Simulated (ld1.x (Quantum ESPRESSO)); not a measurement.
**V (Z = 23): ultrasoft pseudisation with revPBE, fully relativistic reference atom.**

```json
{"Element": "vanadium", "Generator": "ld1.x (Quantum ESPRESSO) 7.5", "Type": "ultrasoft", "Functional": "revPBE", "Relativity": "fully relativistic", "Frozen core": "[Ne] 3s2", "Valence charge": "11", "Reference configuration": "3p6 3d3.5 4s1.5 4p0", "Partial waves": "4s (bound): rcut 2.80, rcutus 3.25 bohr; 4s channel at 1.65 Ry: rcut 2.80, rcutus 3.25 bohr; 3p (bound): rcut 1.60, rcutus 1.75 bohr; 4p (bound, empty): rcut 1.60, rcutus 1.75 bohr; 3d (bound): rcut 1.90, rcutus 2.60 bohr; 3d channel at 0.05 Ry: rcut 1.90, rcutus 2.60 bohr", "Local potential": "all-electron potential smoothed inside 1.40 bohr (lloc = -1)", "Core correction": "a·sin(br)/r model core inside 1.75 bohr", "Augmentation charge": "built from norm-conserving waves at rcut, not smoothed further"}
```

Open shells are filled in proportion to 2j + 1 (rel_dist='average').

All-electron outer shells of the reference configuration (revPBE, scalar-relativistic, ld1.x):

| shell | level (eV) | outermost node (bohr) | outermost maximum (bohr) |
| --- | --- | --- | --- |
| 2p | -500.79 | – | 0.21 |
| 3s | -68.24 | 0.38 | 0.82 |
| 3p | -42.08 | 0.35 | 0.85 |
| 4s | -4.19 | 1.18 | 2.86 |
| 3d | -3.55 | – | 0.91 |
| 4p | -1.20 | 1.31 | 3.87 |

Question: Is the overlap operator S = 1 + Σ q|β⟩⟨β| positive definite (Bessel basis up to 400 Ry)?

Answer: No: its lowest eigenvalue is -30.811, in the p3/2 channel, so the generalised eigenproblem breaks down once the basis is large enough.

Its largest configuration-test error is -57 meV (3p6 3d3 4s1 4p0). Test run stopped at test 4 of 7 (negative rho).

The ghost test of this file was not conclusive. Its overlap operator is not positive definite in a basis up to 400 Ry (lowest eigenvalue s -0.56, p1/2 -16.66, p3/2 -30.81), so the file is unfit for use: the generalised eigenproblem breaks down once the basis is large enough, and its test numbers describe a broken file.

Time and hardware: the run behind this took 1.8 s of wall time on one thread (processor not recorded).
